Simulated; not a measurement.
Values are calculated unless marked as measured or tabulated.
Species: Ag XVI. Configuration: [Ar] 3d10 4s1.75 4p2 5p0.25 (fractional occupations, a model configuration). Level of theory: scalar-relativistic Kohn-Sham, SOGGA, spin-polarised, spherical densities, point nucleus; open shells are filled with parallel spins first (spin-orbit coupling, left out, can overturn this in heavy ions) (a radial shooting solver on a logarithmic mesh with Libxc functionals).

Radial electron density D(r) = 4 pi r^2 rho(r):

```
   r/bohr * D(r) (the largest magnitude, 75.7, reaches the edge; | marks zero)
  0.00463 |          *
 0.005305 |             *
 0.006029 |               *
 0.006908 |                   *
 0.007914 |                      *
 0.008995 |                         *
  0.01031 |                             *
  0.01181 |                                 *
  0.01342 |                                    *
  0.01537 |                                       *
  0.01761 |                                         *
  0.02002 |                                          *
  0.02293 |                                           *
  0.02628 |                                          *
  0.02986 |                                        *
  0.03421 |                                      *
   0.0392 |                                     *
  0.04455 |                                    *
  0.05104 |                                      *
  0.05848 |                                         *
  0.06646 |                                             *
  0.07614 |                                                  *
  0.08654 |                                                     *
  0.09915 |                                                      *
   0.1136 |                                                    *
   0.1291 |                                               *
   0.1479 |                                         *
   0.1695 |                                    *
   0.1926 |                                   *
   0.2207 |                                     *
   0.2528 |                                        *
   0.2873 |                                          *
   0.3292 |                                        *
   0.3771 |                                  *
   0.4286 |                          *
   0.4911 |                 *
   0.5626 |           *
   0.6395 |       *
   0.7326 |      *
   0.8394 |    *
    0.954 |   *
    1.093 | *
    1.242 |*
    1.423 |*
     1.63 *
    1.853 *
    2.123 *
    2.432 *
    2.765 *
    3.167 *
    3.629 *
```

D(r) has 3 maxima, at r = 0.0219, 0.0960, 0.292 bohr, and minima at 0.0431, 0.190 bohr, inside which lie 2.00, 11.13 electrons.

Run time: the calculation behind this took 0.21 s (wall time) on one thread (processor not recorded).
